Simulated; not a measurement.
All-electron atom: C5+ in 1s1 (the NIST ground configuration).

Method: non-relativistic Kohn-Sham, LDA (Slater exchange, Perdew-Zunger correlation), spin-polarised, spherical densities, point nucleus; open shells are filled with parallel spins first; computed with a radial shooting solver on a logarithmic mesh with Libxc functionals.

Energy parts (hartree):
total: -17.77783
kinetic: 17.74814
electron-nucleus: -35.74677
Hartree: 1.85828
exchange-correlation: -1.63748

Orbitals (lengths in bohr, moments of r in powers of bohr; r(max) is where P^2 peaks):
| orbital | occ. | eigenvalue (hartree) | <r^4> | r(max) | <1/r> | <r^2> |
|---|---|---|---|---|---|---|
| 1s up | 1 | -16.45548 | 0.01832 | 0.1673 | 5.958 | 0.08523 |
| 2s up | 0 | -3.58575 | 2.872 | 0.9106 | 1.406 | 1.314 |
| 2p up | 0 | -3.48521 | 1.807 | 0.7070 | 1.405 | 0.9723 |

The highest occupied level is 1s up at -447.78 eV. The spin density at the nucleus is 67.96 e/bohr^3 (1s 67.96), a Fermi contact field of 3.56e+03 T. The density falls to 0.001 e/bohr^3 at r = 0.94 bohr. The electron density at the nucleus is 67.96 e/bohr^3. Spin moment in Bohr magnetons: 1. For comparison, the ionisation energy in NIST's Atomic Spectra Database is 489.99 eV (theoretical). In exact Kohn-Sham theory the highest level is minus the ionisation energy, but local and semilocal functionals leave it too shallow, through self-interaction and a potential that decays too fast; potentials with the right tail come closer. Summed over all electrons, <r^2> = 0.08523 bohr^2, which gives a Langevin (diamagnetic) susceptibility term of -0.0675 x 10^-6 cm^3/mol.

Run time: the calculation behind this took 0.04 s of wall time on one thread (processor not recorded).
